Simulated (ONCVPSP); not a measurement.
## Th (Z = 90): one change to an ONCV potential, before and after

* Element: thorium (Th)
* Generator: ONCVPSP 4.0.1
* Type: optimised norm-conserving Vanderbilt (ONCV)
* Functional: PBEsol
* Relativity: fully relativistic
* Frozen core: [Xe] 4f14 5d10
* Valence charge: 12
* Reference configuration: 6s2 6p6 6d2 7s1 (charge +1)
* Partial waves: 6s+7s: rc 2.45 bohr, ncon 5, nbas 9, qcut 5 1/bohr, 2 projectors; 6p: rc 2.20 bohr, ncon 4, nbas 8, qcut 3.4 1/bohr, 2 projectors, debl 2.6 Ha; 6d: rc 2.65 bohr, ncon 4, nbas 9, qcut 3.2 1/bohr, 3 projectors, debl 0.5 Ha; f scattering state at 0.21 Ha: rc 2.60 bohr, ncon 4, nbas 7, qcut 3.7 1/bohr, 2 projectors, debl 1 Ha
* Local potential: polynomial inside 2.00 bohr (lpopt 5, dvloc0 0 Ha)
* Core correction: polynomial model core, fcfact 0.45

Open shells are filled in proportion to 2j + 1.

In the f channel the program set the typed energies aside and used -0.346, 0.654 Ha (j = l + 1/2; the other j can differ).

Change: s: qcut 5.5; p: qcut 3.7; d: qcut 3.5; f: qcut 4.

Cutoffs: the cutoffs (Ha) at which the residual kinetic energy of the hardest occupied pseudo-wave falls to 1 and 0.1 mHa per electron; they do not see the model core or the augmentation charge, which bear on the density cutoff. Errors are all-electron minus pseudo energies relative to the spin-unpolarised reference configuration.

**Question.** Predict the effect on cutoff, ghosts and configuration errors.

**Answer.** The potential gets softer (26 Ha and 42 Ha → 20 Ha and 41 Ha); of the 4 tests that both files solve, the error grows in 0 and shrinks in 1 by more than 15 % and 0.3 meV (median size 1.8 → 1.5 meV); the range in which the f7/2 phases agree widens (upper end 3.0 → 4.4); the range in which the f5/2 phases agree widens (upper end 3.0 → 4.3); neither file shows a bound ghost.

| quantity | base | changed |
| --- | --- | --- |
| cutoff, loose | 26 Ha | 20 Ha |
| cutoff, tight | 42 Ha | 41 Ha |
| loose cutoff by channel | s 10.0 Ha, p 26 Ha, d 4.5 Ha | s 11 Ha, p 20 Ha, d 4.6 Ha |
| bound ghosts | none | none |
| GHOST(+) flags under 300 eV | s at 72.4 eV, p3/2 at 137.4 eV | s at 83.4 eV, p3/2 at 137.8 eV |
| error for 6s2 6p6 6d2 7s2, meV [ΔE -6.93 eV] | -1.2 | -1.1 |
| error for 6s2 6p6 6d2 7s0, meV [ΔE 12.20 eV] | -2.1 | -1.7 |
| error for 6s2 6p6 6d1 7s0, meV [ΔE 30.96 eV] | +1.4 | +1.4 |
| error for 6s2 6p6 6d1 7s2, meV [ΔE -0.72 eV] | -7.9 | -7.1 |
| s: phases at 2.49 bohr within 0.05 rad from the reference energy up to (Ha; the scan ends near 5) | 2.6 | 2.8 |
| p3/2: phases at 2.23 bohr within 0.05 rad from the reference energy up to (Ha; the scan ends near 5) | 2.6 | 2.7 |
| p1/2: phases at 2.23 bohr within 0.05 rad from the reference energy up to (Ha; the scan ends near 5) | 4.7 | 4.8 |
| d5/2: phases at 2.69 bohr within 0.05 rad from the reference energy up to (Ha; the scan ends near 5) | 2.2 | 2.2 |
| d3/2: phases at 2.69 bohr within 0.05 rad from the reference energy up to (Ha; the scan ends near 5) | 4.4 | 4.4 |
| f7/2: phases at 2.64 bohr within 0.05 rad from the reference energy up to (Ha; the scan ends near 5) | 3.0 | 4.4 |
| f5/2: phases at 2.64 bohr within 0.05 rad from the reference energy up to (Ha; the scan ends near 5) | 3.0 | 4.3 |
| rms error of d²Exc/dni dnj with the model core, mHa | 2.07 | 2.19 |

Two timed runs behind this took 8.3 s of wall time each, on one thread (processor not recorded).
